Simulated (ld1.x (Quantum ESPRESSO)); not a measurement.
Pseudopotential generation for einsteinium: PAW, LDA (PZ), scalar-relativistic.

The input file (ld1.x (Quantum ESPRESSO) 7.5):

```
&input
   title='Es', zed=99., rel=1, dft='PZ', iswitch=3,
   config='[Rn] 5f10 6d0 7s0 7p0',
   nld=4, rlderiv=4.30, eminld=-5.0, emaxld=5.0, deld=0.02
 /
 &inputp
   pseudotype=3, lpaw=.true., tm=.true., lloc=-1, rcloc=1.90,
   nlcc=.true., new_core_ps=.true.,
   which_augfun='PSQ', rmatch_augfun=1.35,
   file_pseudopw='Es.UPF', file_wfcaegen='ae.wfc', file_wfcncgen='nc.wfc', file_beta='beta', file_chi='chi', file_wfcusgen='us.wfc'
 /
8
7S  1  0   0.00   0.00  2.50  3.25  0.0
7S  1  0   0.00  -0.25  2.50  3.25  0.0
7P  2  1   0.00   0.00  2.95  3.95  0.0
7P  2  1   0.00   2.25  2.95  3.95  0.0
6D  3  2   0.00   0.00  2.60  3.00  0.0
6D  3  2   0.00   2.20  2.60  3.00  0.0
5F  4  3  10.00   0.00  1.35  1.60  0.0
5F  4  3   0.00  -1.90  1.35  1.60  0.0
 &test
   configts(1)='5f10 6d0 7s0 7p0'
 /
```

Command:

```bash
ld1.x < Es.in > Es.out
```

Output (shortened: banner, matrices, multipoles, cross overlaps and the repeated all-electron block are left out):

```
Program LD1 v.7.5
     --------------------------- All-electron run ----------------------------

     Es
     scalar relativistic calculation

     atomic number is 99.00
     dft =PZ   lsd =0 sic =0 latt =0  beta=0.20 tr2=1.0E-14
     Exchange-correlation= PZ
                           (   1   1   0   0   0   0   0)
     mesh =1297 r(mesh) =  99.97100 a.u. xmin = -7.00 dx = 0.01250
     1 Ry =  13.60569312 eV, c = 137.03599908

     n l     nl                  e(Ry)          e(Ha)          e(eV)
     1 0     1S 1( 2.00)    -10238.7106     -5119.3553   -139304.7549
     2 0     2S 1( 2.00)     -1972.0891      -986.0446    -26831.6397
     2 1     2P 1( 6.00)     -1589.5582      -794.7791    -21627.0406
     3 0     3S 1( 2.00)      -510.9101      -255.4551     -6951.2863
     3 1     3P 1( 6.00)      -406.6582      -203.3291     -5532.8672
     4 0     4S 1( 2.00)      -137.1146       -68.5573     -1865.5386
     4 1     4P 1( 6.00)      -103.2113       -51.6056     -1404.2612
     3 2     3D 1(10.00)      -327.0091      -163.5045     -4449.1848
     5 0     5S 1( 2.00)       -33.1202       -16.5601      -450.6240
     5 1     5P 1( 6.00)       -22.2499       -11.1250      -302.7257
     4 2     4D 1(10.00)       -72.9009       -36.4505      -991.8673
     6 0     6S 1( 2.00)        -6.4342        -3.2171       -87.5414
     5 2     5D 1(10.00)       -11.9033        -5.9517      -161.9527
     4 3     4F 1(14.00)       -42.0279       -21.0140      -571.8189
     6 1     6P 1( 6.00)        -3.8643        -1.9322       -52.5770
     5 3     5F 1(10.00)        -2.5080        -1.2540       -34.1230
     6 2     6D 1( 0.00)        -1.7430        -0.8715       -23.7150
     7 0     7S 1( 0.00)        -1.7917        -0.8958       -24.3772
     7 1     7P 1( 0.00)        -1.2403        -0.6201       -16.8751

     final scf error:  6.2E-15 reached in  32 iterations

     Etot =  -67625.878271 Ry,  -33812.939136 Ha, -920096.946931 eV

     Ekin =   82590.328360 Ry,   41295.164180 Ha, 1123698.662593 eV
     Encl = -173857.402845 Ry,  -86928.701423 Ha,-2365450.470271 eV
     Eh   =   24687.943979 Ry,   12343.971990 Ha,  335896.589622 eV
     Exc  =   -1046.747766 Ry,    -523.373883 Ha,  -14241.728875 eV

     normalization and overlap integrals

     s(1S/1S) =  1.000000  <r> =   0.0122  <r2> =    0.0002  r(max) =   0.0070
     s(2S/2S) =  1.000000  <r> =   0.0511  <r2> =    0.0031  r(max) =   0.0431
     s(2P/2P) =  1.000000  <r> =   0.0487  <r2> =    0.0029  r(max) =   0.0375
     s(3S/3S) =  1.000000  <r> =   0.1321  <r2> =    0.0200  r(max) =   0.1215
     s(3P/3P) =  1.000000  <r> =   0.1382  <r2> =    0.0222  r(max) =   0.1278
     s(4S/4S) =  1.000000  <r> =   0.2839  <r2> =    0.0910  r(max) =   0.2705
     s(4P/4P) =  1.000000  <r> =   0.3095  <r2> =    0.1087  r(max) =   0.2952
     s(3D/3D) =  1.000000  <r> =   0.1262  <r2> =    0.0186  r(max) =   0.1046
     s(5S/5S) =  1.000000  <r> =   0.5766  <r2> =    0.3717  r(max) =   0.5515
     s(5P/5P) =  1.000000  <r> =   0.6543  <r2> =    0.4805  r(max) =   0.6172
     s(4D/4D) =  1.000000  <r> =   0.3199  <r2> =    0.1176  r(max) =   0.2952
     s(6S/6S) =  1.000000  <r> =   1.2598  <r2> =    1.7719  r(max) =   1.1530
     s(5D/5D) =  1.000000  <r> =   0.7564  <r2> =    0.6496  r(max) =   0.6907
     s(4F/4F) =  1.000000  <r> =   0.3101  <r2> =    0.1117  r(max) =   0.2541
     s(6P/6P) =  1.000000  <r> =   1.5729  <r2> =    2.7758  r(max) =   1.4083
     s(5F/5F) =  1.000000  <r> =   1.0914  <r2> =    1.4404  r(max) =   0.8436
     s(6D/6D) =  1.000000  <r> =   2.3077  <r2> =    6.0433  r(max) =   1.9491
     s(7S/7S) =  1.000000  <r> =   2.9219  <r2> =    9.4727  r(max) =   2.6976
     s(7P/7P) =  1.000000  <r> =   3.6975  <r2> =   15.2199  r(max) =   3.4208

     ------------------------ End of All-electron run ------------------------

     --------------------- Generating PAW atomic setup --------------------

      Generating local potential from pseudized AE potential:
      Matching radius rcloc =   1.9000

      Local pseudo, rcloc= 1.877 Estimated cut-off energy=     6.66 Ry

      Computing core charge for nlcc:

       r > 0.89 : true rho core
      Core charge pseudized with two Bessel functions
      Integrated core pseudo-charge :  37.36
      Wfc-us  7S rcutus= 3.254  Estimated cut-off energy=     4.64 Ry
      Wfc-us  7S rcutus= 3.254  Estimated cut-off energy=     8.29 Ry
      Wfc-us  7P rcutus= 3.974  Estimated cut-off energy=     4.99 Ry
      Wfc-us  7P rcutus= 3.974  Estimated cut-off energy=     5.79 Ry
      Wfc-us  6D rcutus= 3.019  Estimated cut-off energy=    13.00 Ry
      Wfc-us  6D rcutus= 3.019  Estimated cut-off energy=    13.61 Ry
      Wfc-us  5F rcutus= 1.616  Estimated cut-off energy=    61.42 Ry
      Wfc-us  5F rcutus= 1.616  Estimated cut-off energy=    68.87 Ry

     Required augmentation: PSQ   radius:    1.350000

     Q pseudized with Bessel functions
     Expected ecutrho=     318.2333 due to l1=  3   l2=  3

     Estimated PAW energy =-1123.519909 Ryd

     ------------------- End of pseudopotential generation -------------------

     Computing logarithmic derivative in   4.31091
     Computing logarithmic derivative in   4.31091
     Computing the partial wave expansion
     R is outside the sphere for l=    0 j= 0.00
     R is outside the sphere for l=    0 j= 0.00
     R is outside the sphere for l=    1 j= 0.00
     R is outside the sphere for l=    1 j= 0.00
     R is outside the sphere for l=    2 j= 0.00
     R is outside the sphere for l=    2 j= 0.00
     R is outside the sphere for l=    3 j= 0.00
     R is outside the sphere for l=    3 j= 0.00

     ---------------------- Testing the pseudopotential ----------------------

     Es
     scalar relativistic calculation

     atomic number is 99.00   valence charge is 13.00
     dft = SLA  PZ   NOGX NOGC   lsd =0 sic =0 latt =0  beta=0.20 tr2=1.0E-14
     mesh =1297 r(mesh) =  99.97100 xmin = -7.00 dx = 0.01250

     n l     nl             e AE (Ry)        e PS (Ry)    De AE-PS (Ry)
     4 3     5F   1(10.00)       -2.50800       -2.50801        0.00001
     3 2     6D   1( 0.00)       -1.74302       -1.74303        0.00000
     1 0     7S   1( 0.00)       -1.79169       -1.79170        0.00000
     2 1     7P   1( 0.00)       -1.24030       -1.24030        0.00000

     eps = 1.1E-17  iter =  4

     Etot =  -67625.878271 Ry,  -33812.939136 Ha, -920096.946931 eV
     Etotps = -1123.519926 Ry,    -561.759963 Ha,  -15286.267329 eV

     Ekin =     384.056663 Ry,     192.028332 Ha,    5225.357103 eV
     Encl =    -544.313673 Ry,    -272.156836 Ha,   -7405.764793 eV
     Ehrt =      83.484830 Ry,      41.742415 Ha,    1135.868979 eV
     Ecxc =   -1046.747747 Ry,    -523.373873 Ha,  -14241.728618 eV
     (Ecc =    -111.632748 Ry,     -55.816374 Ha,   -1518.840909 eV)

     ---------------------- End of pseudopotential test ----------------------
```

Note: ghost state, extra bound levels that the all-electron valence spectrum of the same l lacks: s at -1124.6 eV (p not tested). A true bound ghost makes a file unfit for plane-wave use. Its overlap operator is not positive definite in a basis up to 400 Ry (lowest eigenvalue p -0.02), so the file is unfit for use: the generalised eigenproblem breaks down once the basis is large enough, and its test numbers describe a broken file.

Generation and configuration tests took about 1.6 s on one core of a shared server CPU.

Transferability test of the new file with ld1.x, input:

```
&input
   title='Es', zed=99., rel=1, dft='PZ', iswitch=2,
   config='[Rn] 5f10 6d0 7s0 7p0'
 /
 &test
   file_pseudo='Es.UPF', nconf=10,
   configts(1)='5f10 6d0 7s0 7p0',
   configts(2)='5f11 6d0 7s2 7p0',
   configts(3)='5f11 6d0 7s1 7p0',
   configts(4)='5f11 6d0 7s0 7p0',
   configts(5)='5f11 6d1 7s1 7p0',
   configts(6)='5f10 6d1 7s2 7p0',
   configts(7)='5f11 6d0 7s1 7p1',
   configts(8)='5f11 6d1 7s0 7p0',
   configts(9)='5f10 6d0 7s0 7p0', lsdts(9)=1,
   configts(10)='5f11 6d0 7s2 7p0', lsdts(10)=1
 /
```

```bash
ld1.x < Es.test.in > Es.test.out
```

Pseudopotential blocks of its output, shortened (energy terms left out):

```
     ---------------------- Testing the pseudopotential ----------------------

     n l     nl             e AE (Ry)        e PS (Ry)    De AE-PS (Ry)
     4 3     5F   1(10.00)       -2.50800       -2.50801        0.00001
     3 2     6D   1( 0.00)       -1.74302       -1.74303        0.00000
     1 0     7S   1( 0.00)       -1.79169       -1.79170        0.00000
     2 1     7P   1( 0.00)       -1.24030       -1.24030        0.00000

     eps = 1.2E-17  iter =  4

     Etot =  -67625.878271 Ry,  -33812.939136 Ha, -920096.946930 eV
     Etotps = -1123.519926 Ry,    -561.759963 Ha,  -15286.267329 eV

     ---------------------- End of pseudopotential test ----------------------
```

The test run then stopped with an error in new_paw_hamiltonian: “negative rho”.
